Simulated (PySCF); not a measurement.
Input of a run (PBE0-D3(BJ)/def2-SVP geometry optimisation, gas phase (PySCF 2.14.0)), started from GFN2-xTB:
```
{"job": {"xc": "PBE0", "basis": "def2-SVP", "d3": "d3bj", "grid": 1, "shake": 0.01, "kind": "geom"}, "charge": 0, "multiplicity": 1}
O      2.703720     0.248400     1.205790
C      2.548600     0.020880     0.033130
Ge     0.732700    -0.169680    -0.821500
N     -0.419220     0.206510     0.473340
Si    -2.186050     0.079080     0.411760
H      3.445410    -0.107200    -0.606090
H      0.569400     0.777960    -1.973530
H      0.586510    -1.552740    -1.395590
H     -0.042770     0.278310     1.414980
H     -2.651030     0.684750     1.681420
H     -2.629440     0.817070    -0.758040
H     -2.618150    -1.311620     0.325300
```

Output (energies in Eh, forces in Eh/bohr):
```
step   0  E = -2537.72245956  max force = 0.033885
step   1  E = -2537.72877677  max force = 0.009467
step   2  E = -2537.72921698  max force = 0.003595
step   3  E = -2537.72937365  max force = 0.001590
step   4  E = -2537.72939888  max force = 0.001938
step   5  E = -2537.72943177  max force = 0.000926
step   6  E = -2537.72945447  max force = 0.000582
step   7  E = -2537.72950035  max force = 0.001395
step   8  E = -2537.72954348  max force = 0.001295
step   9  E = -2537.72959529  max force = 0.000871
step  10  E = -2537.72964328  max force = 0.000842
step  11  E = -2537.72967161  max force = 0.000847
step  12  E = -2537.72970293  max force = 0.000457
step  13  E = -2537.72970362  max force = 0.000295
optimisation converged
```

**Question.** Summarise the run.

**Answer.** The energy falls by 0.197 eV over 14 energy and gradient evaluations, the largest force component goes from 0.0339 to 3.0e-04 Eh/bohr, and the atoms move by 0.427 Å rms after alignment. The bond that changes most is Ge3–N4 (ends: germanium bonded to C, N and 2 H; silicon-bound nitrogen), which lengthens by 0.050 Å. Bonds longer at the end by more than 0.005 Å: 7 of 11; shorter: 2. Among the angles that change most is N4–Si5–H10, from 104.7° to 112.0°. Among the dihedrals that turn most is Ge3–N4–Si5–H10, from -173° to -130°. The energy never rose by more than 1e-6 Eh on the way. The first step brought 87 % of the lowering.

**Question.** What are the final bond lengths?

**Answer.** O1=C2 1.204 Å, C2–Ge3 2.003 Å, Ge3–N4 1.824 Å, N4–Si5 1.731 Å, C2–H6 1.123 Å, Ge3–H7 1.543 Å, Ge3–H8 1.543 Å, N4–H9 1.021 Å, Si5–H10 1.497 Å, Si5–H11 1.495 Å, Si5–H12 1.499 Å. Numbering counts from 1 in the input's order; the species is `[CH]([GeH2][NH][SiH3])=O`.

The run used 127 basis functions and 94 SCF cycles in all. On one thread, Arm Neoverse N1 (aarch64) (shared host), this took 2.8 min wall and 0.53 GiB of memory at its peak.

PBE0-D3(BJ)/def2-SVP frequencies: not computed here. The numbers are those of one conformer.
